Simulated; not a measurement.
Values are calculated unless marked as measured or tabulated.
All-electron atom: At2.5+ in [Hg] 6p(up 1.75, down 0.75) (fractional occupations, a model configuration).

Level of theory: scalar-relativistic Kohn-Sham, BLYP, spin-polarised, spherical densities, point nucleus (a radial shooting solver on a logarithmic mesh with Libxc functionals).

Energy parts (Ry):
| part | energy |
|---|---|
| total | -45735.0587 |
| kinetic | 52289.9404 |
| electron-nucleus | -114487.2563 |
| Hartree | 17285.2087 |
| exchange-correlation | -822.9515 |

Orbitals (lengths in bohr, moments of r in powers of bohr; <r^-3> diverges for s and p1/2):
| orbital | occ. | eigenvalue (Ry) | <r^-3> | <r^2> | <r> |
|---|---|---|---|---|---|
| 1s up | 1 | -7054.271 | - | 0.0003247 | 0.01527 |
| 1s down | 1 | -7054.269 | - | 0.0003247 | 0.01527 |
| 2s up | 1 | -1280.339 | - | 0.004905 | 0.06427 |
| 2s down | 1 | -1280.338 | - | 0.004905 | 0.06427 |
| 2p up | 3 | -1088.820 | 34200 | 0.004236 | 0.05882 |
| 2p down | 3 | -1088.819 | 34200 | 0.004236 | 0.05882 |
| 3s up | 1 | -313.7336 | - | 0.03148 | 0.1659 |
| 3s down | 1 | -313.7325 | - | 0.03148 | 0.1659 |
| 3p up | 3 | -259.4240 | 8045 | 0.03294 | 0.1685 |
| 3p down | 3 | -259.4228 | 8045 | 0.03294 | 0.1685 |
| 3d up | 5 | -206.6670 | 952.7 | 0.02731 | 0.1528 |
| 3d down | 5 | -206.6659 | 952.7 | 0.02731 | 0.1528 |
| 4s up | 1 | -75.24977 | - | 0.1488 | 0.3632 |
| 4s down | 1 | -75.24798 | - | 0.1488 | 0.3632 |
| 4p up | 3 | -57.47134 | 2020 | 0.1714 | 0.3885 |
| 4p down | 3 | -57.46945 | 2020 | 0.1714 | 0.3884 |
| 4d up | 5 | -37.71088 | 213.7 | 0.1904 | 0.4064 |
| 4d down | 5 | -37.70877 | 213.7 | 0.1904 | 0.4064 |
| 4f up | 7 | -16.09133 | 45.00 | 0.2071 | 0.4177 |
| 4f down | 7 | -16.08898 | 45.01 | 0.2071 | 0.4177 |
| 5s up | 1 | -15.50436 | - | 0.6948 | 0.7880 |
| 5s down | 1 | -15.49932 | - | 0.6947 | 0.7880 |
| 5p up | 3 | -10.37369 | 410.8 | 0.9000 | 0.8944 |
| 5p down | 3 | -10.36859 | 410.9 | 0.8993 | 0.8942 |
| 5d up | 5 | -4.68997 | 31.12 | 1.432 | 1.118 |
| 5d down | 5 | -4.67916 | 31.25 | 1.424 | 1.115 |
| 6s up | 1 | -3.11405 | - | 3.903 | 1.869 |
| 6s down | 1 | -3.06760 | - | 3.887 | 1.864 |
| 6p up | 1.75 | -2.04786 | 54.29 | 5.966 | 2.307 |
| 6p down | 0.75 | -1.99593 | 54.26 | 6.021 | 2.316 |

The highest occupied level is 6p down at -27.156 eV. Summed over all electrons, <r^2> = 50.51 bohr^2, which gives a Langevin (diamagnetic) susceptibility term of -40 x 10^-6 cm^3/mol. Spin moment in Bohr magnetons: 1.

Timing: the run behind this took 0.44 s of wall time on one thread (processor not recorded).
